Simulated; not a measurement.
`NC[S][AlH2]` and `NCSP` differ in one atom or group.

PBE0-D4/def2-TZVP geometries, multiplicity 1. Each molecule was computed in one conformer, which needn't be the lowest.

```csv
property,`NC[S][AlH2]`
HOMO–LUMO gap (PBE0/def2-TZVPP) / eV,5.84
HOMO energy (PBE/def2-TZVPP) / eV,-5.75
LUMO energy (PBE/def2-TZVPP) / eV,-2.02
"ideal-gas entropy at 298 K and 1 bar (rigid rotor, harmonic PBE0-D4/def2-TZVP) / J/(mol·K)",339
size of the dipole moment (B3LYP/def2-TZVPP) / D,2.38
HOMO–LUMO gap (PBE/def2-TZVPP) / eV,3.73
```

(1) What does the change do to each property? (An estimate is asked.)

Results:

(1) Computed: 
```tsv
property	`NCSP`	shift
HOMO–LUMO gap (PBE0/def2-TZVPP) / eV	6.59	0.75
HOMO energy (PBE/def2-TZVPP) / eV	-5.51	0.24
LUMO energy (PBE/def2-TZVPP) / eV	-1.09	0.93
ideal-gas entropy at 298 K and 1 bar (rigid rotor, harmonic PBE0-D4/def2-TZVP) / J/(mol·K)	329	-10
size of the dipole moment (B3LYP/def2-TZVPP) / D	0.68	-1.70
HOMO–LUMO gap (PBE/def2-TZVPP) / eV	4.42	0.69
```

With PBE0 the HOMO rises by 0.35 eV and the LUMO rises by 1.10 eV, so the gap widens by about 0.75 eV. PBE moves the HOMO by 0.24 eV and ωB97M-V by 0.40 eV. Dipoles are sizes alone; their direction can turn. Modes under 60 cm⁻¹, often nearly free rotors, make the harmonic entropy too high.

B3LYP here is the variant with VWN-RPA as its local correlation; programs differ in this.

Positive LUMOs are unbound, so they and the gaps depend on the basis.

Wall times of runs on species here (10 atoms): PBE0-D4/def2-TZVPP single point (2 runs), 4 to 4.5 s each; B97M-V/def2-TZVPP single point (2 runs), 12 to 15 s each; PBE0-D4/def2-TZVP relaxation (2 runs), 50 to 71 s each; PBE0-D4/def2-TZVP vibrational analysis (2 runs), 3.1 to 3.3 min each. They ran on 2 threads of Arm Neoverse V1 or Intel Xeon 6975P-C. The hosts were shared, so the times are rough. The program was a development build.
